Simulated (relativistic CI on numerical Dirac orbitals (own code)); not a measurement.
# One change at a time: Lr XCVII

Base calculation: Dirac-Coulomb-Breit CI, separate exchange-only KLI orbitals for each configuration, model QED (radiative potential, 1s self-energy scaled to tabulated hydrogen-like ionisation energies), unscaled Slater integrals.

Configuration list (outside the closed core 1s2): 2s²2p³, 2s2p⁴, 2p⁵, 2s²2p²3s, 2s²2p²3p, 2s²2p²3d, 2p⁴3s, 2p⁴3p, 2p⁴3d, 2s2p³3s, 2s2p³3p, 2s²2p²4s, 2s2p³3d, 2s²2p²4p, 2s²2p²4d, 2s²2p²4f, 2s²2p3s², 2s²2p3s3p, 2s²2p3s3d, 2s²2p²5s, 2s²2p3p², 2s²2p²5p, 2s²2p²5d, 2s²2p²5f, 2s²2p²5g, 2s²2p3p3d, 2s2p³4s, 2s2p²3s², 2s²2p3d², 2s2p³4p, 2s2p³4d, 2s2p³4f, 2s2p²3s3p, 2s2p²3s3d, 2s2p²3p², 2s2p²3p3d. Levels of other configurations are missing.

Variants: (1) configuration mixing switched off. Shifts of the energy above 2s²2p³ ²P°3/2, in eV, for the lowest level and the first level of each name with at least 55 % of one term (blank where a level changes its place among those of its configuration and J or its character, or is not in the variant):

| Level | Base | Δ(1) |
| --- | --- | --- |
| 2s²2p³ ²P°3/2 | 0.0 | 0.0 |
| 2s²2p³ ⁴S°3/2 | 7033.8 | -2.8 |
| 2s²2p³ ²D°5/2 | 7050.6 | -2.8 |
| 2s²2p³ ²P°1/2 | 7148.0 | -1.4 |
| 2s2p⁴ ⁴P5/2 | 7637.0 | -2.5 |
| 2s2p⁴ ²S1/2 | 7813.7 | -1.9 |
| 2s2p⁴ ⁴P3/2 | 14733.0 | -3.9 |
| 2s2p⁴ ²D5/2 | 14773.9 | -3.6 |
| 2s2p⁴ ²D3/2 | 14902.5 | -3.2 |
| 2s2p⁴ ²P1/2 | 14902.7 | -3.3 |
| 2p⁵ ²P°3/2 | 15569.5 | -10.7 |
| 2p⁵ ²P°1/2 | 22670.5 | -4.5 |
| 2s²2p²3s ⁴P3/2 | 23623.5 | -1.1 |
| 2s²2p²3s ²D5/2 | 23637.6 | -1.8 |

At this charge energies of transitions that change n are usually good to better than 1 %, and those within a shell (Δn = 0) to a few per cent.

Ionisation energy from the two ground configurations alone: base 33886.2 eV. The NIST ASD value (theoretical) is 33900 eV.

LS names give the leading component of a level, which can be under half, so a name can repeat, a term be missing and a line seem to break the LS rules.

Of two timed runs behind this, the shorter took 2.3 s of wall time and the longer 2.4 s, on one thread (processor not recorded).
